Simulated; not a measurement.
Cost and result up the ladder for AlMe2(k2-BH4) (C₂H₁₀AlB) (14 atoms). The state is a singlet with charge 0. Geometry: r2SCAN-D4/def2-SVP.

```csv
atom,x (Å),y (Å),z (Å)
Al1,0.1389,-0.0830,-0.0805
C2,0.2242,-2.0198,0.1011
H3,0.2314,-2.5183,-0.8840
H4,-0.6245,-2.4293,0.6723
H5,1.1502,-2.3371,0.6121
C6,1.4108,1.0622,-1.0090
H7,1.0994,2.1192,-1.0194
H8,1.5530,0.7468,-2.0574
H9,2.4084,1.0180,-0.5374
B10,-1.5650,0.9158,0.8663
H11,-2.3909,0.2674,1.4644
H12,-1.6770,2.1166,0.7894
H13,-1.5288,0.4634,-0.3339
H14,-0.4303,0.6780,1.4160
```

The program on 4 threads of Arm Neoverse V2 on a shared host. Times are rough, and most runs start from the orbitals of an earlier one. r2SCAN0-D4/def2-TZVP serves as the yardstick here, not as an exact answer. Differences are given only for rows in sets of like size (and for xTB, whose basis is part of the method), since another set adds its own error. Binding counts from free atoms at the same level (Al doublet, C triplet, H doublet, B doublet; other spins of the atoms weren't run), without zero-point energy or a counterpoise term.

B3LYP takes the VWN-RPA correlation. Correlated methods freeze 8 core orbitals.

Correlated methods converge slowly with the basis.

| level | functions | wall time | binding energy per atom (eV) | difference from r2SCAN0-D4/def2-TZVP (eV) |
| --- | --- | --- | --- | --- |
| B3LYP-D4/6-31G | 60 | 0.7 s | 3.49 | – |
| HF/def2-TZVP | 190 | 0.75 s | 2.76 | -0.80 |
| PBE0-D4/def2-SVP | 110 | 0.8 s | 3.58 | – |
| MP2/def2-TZVP | 190 | 1.2 s | 3.44 | -0.12 |
| revPBE-D4/def2-TZVP | 190 | 1.3 s | 3.51 | -0.04 |
| PBE-D4/def2-TZVP (with forces) | 190 | 1.6 s | 3.58 | 0.02 |
| PBE0-D4/def2-TZVP | 190 | 1.7 s | 3.56 | 0.00 |
| BHLYP-D4/def2-TZVP | 190 | 1.7 s | 3.51 | -0.05 |
| PBE-D4/def2-TZVPD | 244 | 2.4 s | 3.58 | 0.02 |
| PBE0-D4/def2-TZVPD | 244 | 2.6 s | 3.56 | 0.00 |
| r2SCAN-D4/def2-TZVP | 190 | 2.7 s | 3.58 | 0.02 |
| r2SCANh-D4/def2-TZVP | 190 | 3 s | 3.57 | 0.01 |
| r2SCAN0-D4/def2-TZVP | 190 | 3 s | 3.56 | 0.00 |
| r2SCAN-D4/def2-TZVPD | 244 | 3.9 s | 3.58 | 0.02 |
